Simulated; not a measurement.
# Match the barriers

Saddle point of C5H13B, singlet (C₃H₉B ([CH3][B]([CH3])[CH3]) + C₂H₄ (C=C) → C₅H₁₃B ([CH3][CH2][CH2][B]([CH3])[CH3]); bonds formed: B1–C5, C2–C6; bonds broken: B1–C2), PBE0-D4/def2-TZVP structure:

| atom | x (Å) | y (Å) | z (Å) |
| --- | --- | --- | --- |
| B1 | -0.1495 | -0.2671 | 0.1795 |
| C2 | 0.5032 | 1.4805 | 0.0907 |
| C3 | -1.6522 | 0.0529 | 0.6305 |
| C4 | 0.8500 | -0.9943 | 1.1953 |
| C5 | -0.1363 | -0.9999 | -1.3099 |
| C6 | 0.5597 | 0.2335 | -1.4734 |
| H7 | 0.4690 | 1.4755 | 1.1815 |
| H8 | 1.5034 | 1.8124 | -0.1807 |
| H9 | -0.2376 | 2.1900 | -0.2695 |
| H10 | -2.2286 | 0.5917 | -0.1293 |
| H11 | -2.1841 | -0.8828 | 0.8297 |
| H12 | -1.6863 | 0.6510 | 1.5487 |
| H13 | 0.9026 | -0.4793 | 2.1619 |
| H14 | 1.8764 | -1.0682 | 0.8173 |
| H15 | 0.5125 | -2.0167 | 1.3939 |
| H16 | -1.1179 | -1.0862 | -1.7596 |
| H17 | 0.4560 | -1.9066 | -1.3153 |
| H18 | 0.1198 | 1.0178 | -2.0757 |
| H19 | 1.6398 | 0.1956 | -1.5156 |

Program: an electronic-structure code. Basis: def2-TZVPP, with def2-QZVPP for the basis limit. Cores are frozen in the correlated methods. B3LYP uses VWN-RPA correlation. Extrapolation: Hartree–Fock as exp(−7.88 √X), correlation as X^−2.97. Four methods, as single points on the PBE0-D4 structures, gave these electronic barriers from the start structure: 0.341, 1.305, 1.445, 2.124 eV.

**Question.** The methods were, in alphabetical order, B3LYP-D4, BHLYP-D4, HF, SPW92. Which gave which? (Judge from chemistry; the calculation decides.)

**Answer.** Computed: SPW92 0.341; B3LYP-D4 1.305; BHLYP-D4 1.445; HF 2.124 eV. For comparison, CCSD(T) at an estimated basis limit (MP2 extrapolated from triple and quadruple zeta, plus CCSD(T) − MP2 in triple zeta) gives 1.140 eV.

No T1 diagnostic of these runs exceeds 0.011.

Labels in which every atom is bracketed show which atoms are joined, not bond orders.

For scale, one of the runs: CCSD(T)/def2-TZVPP, 368 basis functions, launched by `dft run in.yaml --threads 4 --pin off --events-out ev --progress --plain --max-ram 63488MiB --backend cuda --devices 0, --max-vram 37GiB`. Hardware: 4 CPU threads of an AMD EPYC 7R13 and a share of one NVIDIA H100, shared host. Wall time 7 s; peak host memory 0.88 GiB.
